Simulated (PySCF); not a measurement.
## A ladder of Hamiltonians for Ts(105+) (tennessine, charge +105)

Occupied: 1s1/2, 2s1/2, 2p1/2, 2p3/2, 3s1/2. Hartree-Fock calculated with PySCF 2.14 in an uncontracted even-tempered set (18 s from 25 bohr⁻², ratio 2.3; 17 p from 30 bohr⁻², ratio 2.3), Gaussian nucleus throughout. NR is non-relativistic, sf-X2C the spin-free one-electron X2C Hamiltonian, X2C adds the bare one-electron spin-orbit term, X2C-SNSO screens it by Boettger's factors, DC is four-component Dirac-Coulomb, and the Gaunt and Breit terms are added at first order (total energies over the DC spinors, levels after relaxing the spinors in that mean field). QED terms are absent. Levels marked empty are virtual spinors of this ion; the basis has s and p functions only, so 3d, which can lie below the n = 4 levels, is absent.

```tsv
Hamiltonian	E (hartree)
NR	-27679.9753
sf-X2C	-34376.5214
X2C	-34797.7059
X2C-SNSO	-34778.6710
DC	-34827.2537
DC+Gaunt	-34751.7681
DC+Breit	-34757.5897
```

| level (eV) | NR | sf-X2C | X2C | X2C-SNSO | DC | DC+Gaunt | DC+Breit |
| --- | --- | --- | --- | --- | --- | --- | --- |
| 1s1/2 | -178071.4 | -229979.6 | -229631.3 | -229647.2 | -230227.3 | -229016.5 | -229085.7 |
| 2s1/2 | -41604.8 | -57515.0 | -57423.6 | -57427.6 | -57549.7 | -57380.5 | -57397.2 |
| 2p1/2 | -40960.8 | -45224.8 | -56851.0 | -56507.4 | -56678.0 | -56395.1 | -56412.8 |
| 2p3/2 | -40960.8 | -45224.8 | -42204.4 | -42249.8 | -42303.2 | -42169.8 | -42189.8 |
| 3s1/2 | -17809.3 | -22830.3 | -22812.9 | -22813.7 | -22843.4 | -22797.3 | -22803.2 |
| 3p1/2 (empty) | -17423.8 | -19193.6 | -22357.4 | -22268.6 | -22314.0 | -22242.8 | -22249.7 |
| 3p3/2 (empty) | -17423.8 | -19193.6 | -18319.5 | -18332.8 | -18345.4 | -18310.1 | -18317.3 |
| 4s1/2 (empty) | -9756.6 | -11859.9 | -11853.1 | -11853.4 | -11864.7 | -11847.6 | -11850.2 |

Task: How large are the two-electron picture-change error of X2C and the Breit correction in the total energy?

Result: X2C-1e lies 29.5478 hartree above Dirac-Coulomb; Gaunt adds 75.4857 and the full Breit term 69.6641 hartree.

| interval (eV) | X2C | X2C-SNSO | DC | DC+Gaunt | DC+Breit |
| --- | --- | --- | --- | --- | --- |
| 2p3/2 − 2p1/2 | 14650 | 14260 | 14370 | 14230 | 14220 |
| 3p3/2 − 3p1/2 | 4038 | 3936 | 3969 | 3933 | 3932 |

Weight of the small component: 1s1/2 0.231, 2s1/2 0.0586, 2p1/2 0.0595, 2p3/2 0.0438, 3s1/2 0.0228, 3p1/2 0.0228, 3p3/2 0.0186, 4s1/2 0.0118.

The whole ladder took 130 s of wall time on 1 thread of Neoverse-V2 (shared host), launched as `OMP_NUM_THREADS=1 python relrun3.py TASK.json OUT` (a driver that calls PySCF for each Hamiltonian).
